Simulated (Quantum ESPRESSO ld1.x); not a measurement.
U62+, 30 electrons, occupied as [Ar] 3d10 4s2 (the NIST ground configuration).

Method: scalar-relativistic Kohn-Sham, LDA (Slater exchange, Perdew-Zunger correlation), spin-polarised, spherical densities, point nucleus; computed with ld1.x of Quantum ESPRESSO 7.5.

Energy parts (eV):
| part | energy |
|---|---|
| total | -670982.3 |
| kinetic | 804363.2 |
| electron-nucleus | -1571863.5 |
| Hartree | 104886.2 |
| exchange-correlation | -8368.2 |

Orbitals (lengths in bohr, moments of r in powers of bohr):
orbital  occ.  eigenvalue (eV)       <r^4>      <r^2>
1s          2          -119888   1.953e-07  0.0002614
2s          2         -25485.0  0.00002651   0.003891
2p          6         -21815.3  0.00002406   0.003476
3s          2         -9066.15   0.0008666    0.02411
3p          6         -8035.12    0.001001    0.02550
3d         10         -7186.95   0.0007382    0.02087
4s          2         -4503.67     0.01158    0.09154

The highest occupied level is 4s at -4503.7 eV. For comparison, the ionisation energy in NIST's Atomic Spectra Database is 4513 eV (theoretical). In exact Kohn-Sham theory the highest level is minus the ionisation energy; the functional's error, spin-orbit coupling or QED terms that a run lacks, the filling of open shells and the uncertainty of a tabulated value can all part the two. Summed over all electrons, <r^2> = 0.6222 bohr^2, which gives a Langevin (diamagnetic) susceptibility term of -0.493 x 10^-6 cm^3/mol. The density falls to 0.001 e/bohr^3 at r = 0.70 bohr.

Beside tabulated values, note that scalar-relativistic runs lack spin-orbit coupling.

Run time: the calculation behind this took 0.66 s of wall time on one thread (processor not recorded).
